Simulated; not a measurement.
Species: the titanium ion Ti+. Configuration: [Ar] 3d1.75 4s1 5s0.25 (fractional occupations, a model configuration).

All-electron calculation, non-relativistic Kohn-Sham, PBE, spin-polarised, spherical densities, point nucleus; open shells are filled with parallel spins first. Program: a radial shooting solver on a logarithmic mesh with Libxc functionals.

Energy parts (eV):
total: -23096.385
kinetic: 23076.067
electron-nucleus: -54512.390
Hartree: 9468.450
exchange-correlation: -1128.512

Orbitals (lengths in bohr, moments of r in powers of bohr; <r^-3> diverges for s and p1/2; r(90%) holds 90 % of the orbital's charge):
orbital,occ.,eigenvalue (eV),r(90%),<r^-3>,<r^2>
1s up,1,-4846.205,0.125,-,0.006608
1s down,1,-4846.175,0.125,-,0.006608
2s up,1,-540.8443,0.509,-,0.1269
2s down,1,-540.2800,0.508,-,0.1267
2p up,3,-453.3034,0.478,257.8,0.1044
2p down,3,-452.8651,0.478,258.1,0.1042
3s up,1,-72.1314,1.51,-,1.181
3s down,1,-70.3427,1.51,-,1.179
3p up,3,-49.0627,1.67,29.74,1.382
3p down,3,-47.2606,1.67,29.76,1.378
3d up,1.75,-14.2719,2.49,2.149,2.700
3d down,0,-12.3923,2.46,2.179,2.634
4s up,1,-11.9092,4.52,-,10.71
5s up,0.25,-3.9273,10.5,-,60.88

The highest occupied level is 5s up at -3.927 eV. The configuration is held as typed, so some empty levels lie below it. Summed over all electrons, <r^2> = 42.18 bohr^2, which gives a Langevin (diamagnetic) susceptibility term of -33.4 x 10^-6 cm^3/mol. Virial ratio -V/T = 2.00088. Spin moment in Bohr magnetons: 3. The density falls to 0.001 e/bohr^3 at r = 4.10 bohr. The electron density at the nucleus is 7142 e/bohr^3.

The calculation behind this took 0.13 s of wall time on one thread (processor not recorded).
